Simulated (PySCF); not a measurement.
C4H6BrGeN.
InChI=1S/C4H6BrGeN/c1-4(2-5)6-3-7/h2H,6H2,1H3/b4-2-

Torsions of this conformer, `[CH3:1]/[C:2](=[CH:3]/[Br:4])[GeH2:5][C:6]#[N:7]`: C1–C2–Ge5–C6 113°.

The closed-shell ground state was solved at several levels (PySCF, density fitting, gas phase). The structure is a single GFN2-xTB conformer in the gas phase; no vibrational or solvent corrections. Relativistic effects, spin–orbit coupling among them, are left out although an element past zinc is present.

| level | basis functions | HOMO (eV) | LUMO (eV) | gap (eV) | dipole (D) |
| --- | --- | --- | --- | --- | --- |
| B3LYP/pcJ-1 (pcSseg-1 on Br, pcSseg-1 on Ge) | 277 | -7.33 | -1.14 | 6.19 | 4.88 |
| PBE0/pcSseg-1 | 197 | -7.59 | -0.98 | 6.61 | 4.93 |

Task: Estimate the row for wB97X-D/def2-SVPD, a basis of 227 functions; the other rows only guide the guess.

Result: HOMO -9.41 eV, LUMO 0.75 eV, gap 10.16 eV, dipole 4.98 D.

Task: Over all these levels, which gives the widest orbital gap and which the narrowest?

Result: wB97X-D/def2-SVPD (range-separated hybrid) has the widest, 10.16 eV, and B3LYP/pcJ-1 (pcSseg-1 on Br, pcSseg-1 on Ge) (global hybrid, 20 % exact exchange) the narrowest, 6.19 eV. Functional and basis both differ between the two, so the spread mixes both effects.

Task: How far do the dipole and the HOMO energy spread over the levels?

Result: The dipole runs from 4.88 to 4.98 D (mean 4.93 D) and the HOMO from -9.41 to -7.33 eV.

Cost: 3 timed runs behind this (inputs of 13 atoms) took 63 s to 2.4 min of wall time each, on one thread of Arm Neoverse V2. For example: PBE0/pcSseg-1 NMR shielding, 63 s; TDDFT wB97X-D/def2-SVPD, 88 s. Each time covers all that its run computed. The hosts were shared with other jobs, which can slow a run.
